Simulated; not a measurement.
All-electron atom: Pr III in [Xe] 4f3.

All-electron calculation, Dirac Kohn-Sham, PBE, spin-unpolarised, spherical densities, finite nucleus; open shells fill j = l - 1/2 first; Fermi nuclear charge, rms radius 4.8919 fm. Program: a radial shooting solver on a logarithmic mesh with Libxc functionals.

Energy parts (eV):
part                      energy
total                 -251475.73
kinetic                270461.71
electron-nucleus      -612901.90
Hartree                 96853.10
exchange-correlation    -5888.63

Orbitals (lengths in bohr, moments of r in powers of bohr):
orbital  occ.  eigenvalue (eV)      <r^4>  small-component weight
1s1/2       2        -41787.03  1.646e-06                4.78e-02
2s1/2       2        -6730.136  0.0002690                1.04e-02
2p1/2       2        -6361.628  0.0001688                1.04e-02
2p3/2       4        -5879.391  0.0002122                9.80e-03
3s1/2       2        -1461.617    0.01086                3.21e-03
3p1/2       2        -1304.835    0.01007                3.15e-03
3p3/2       4        -1209.290    0.01197                2.97e-03
3d3/2       4        -935.6717   0.009067                2.85e-03
3d5/2       6        -915.0784   0.009568                2.80e-03
4s1/2       2        -300.4891     0.2789                9.91e-04
4p1/2       2        -241.8199     0.3265                9.23e-04
4p3/2       4        -221.2744     0.3869                8.63e-04
4d3/2       4        -124.9574     0.5998                7.13e-04
4d5/2       6        -121.3549     0.6340                6.97e-04
4f5/2       3         -13.9309      9.608                3.40e-04
4f7/2       0         -13.5851      10.32                3.34e-04
5s1/2       2         -51.6548      9.600                2.10e-04
5p1/2       2         -36.0523      16.20                1.66e-04
5p3/2       4         -33.2416      19.67                1.51e-04

The highest occupied level is 4f5/2 at -13.931 eV. Summed over all electrons, <r^2> = 42.73 bohr^2, which gives a Langevin (diamagnetic) susceptibility term of -33.8 x 10^-6 cm^3/mol. The electron density at the nucleus is 4.169e+05 e/bohr^3.

Cost: the calculation behind this took 0.12 s of wall time on one thread (processor not recorded).
